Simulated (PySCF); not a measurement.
A species of formula C4H11O2P has this rotational fingerprint, computed with PBE0/def2-SVPD in PySCF (dipole) on a GFN2-xTB geometry, gas phase:

| Property | Result |
| --- | --- |
| Rotational constants | A = 3298, B = 1479, C = 1455 MHz |
| Dipole components | \|μa\| = 0.64 D, \|μb\| = 2.95 D, \|μc\| = 0.83 D |
| Inertial defect | -147.43 u·Å² |
| κ | -0.97 |

Question: Which candidate fits, each taken in the one conformer that was computed?
A. `[CH3:1][P@@H:2](=[O:3])[CH2:4][CH2:5][CH2:6][OH:7]` with C1–P2–C4–C5 -170°, P2–C4–C5–C6 -57°, C4–C5–C6–O7 -52°, C5–C6–O7–H -63°
B. `[CH3:1][O:2][CH2:3][P:4]([CH3:5])([CH3:6])=[O:7]` with C1–O2–C3–P4 -70°, O2–C3–P4–C5 -47°

Answer: B. It is COCP(C)(C)=O, a near-prolate asymmetric top, point group C1. The candidates at the same level (rigid rotor, commonest isotopes):

```json
{"SMILES": "COCP(C)(C)=O", "A (MHz)": "3298", "B (MHz)": "1479", "C (MHz)": "1455", "μa (D)": "0.64", "μb (D)": "2.95", "μc (D)": "0.83", "Δ (u·Å²)": "-147.43", "point group": "C1", "rotor": "near-prolate asymmetric top"}
{"SMILES": "C[P@@H](=O)CCCO", "A (MHz)": "3758", "B (MHz)": "1259", "C (MHz)": "1195", "μa (D)": "1.28", "μb (D)": "3.38", "μc (D)": "2.09", "Δ (u·Å²)": "-113.07", "point group": "C1", "rotor": "near-prolate asymmetric top"}
```

`C[P@@H](=O)CCCO` has C 18 % too low. No structure here is proved a minimum.

Of two timed runs behind this (TDDFT PBE0/def2-SVPD; inputs of 18 atoms), the shorter took 53 s of wall time and the longer 81 s, on one thread of Arm Neoverse N1 or Arm Neoverse V1. The hosts were shared, so the times are rough.
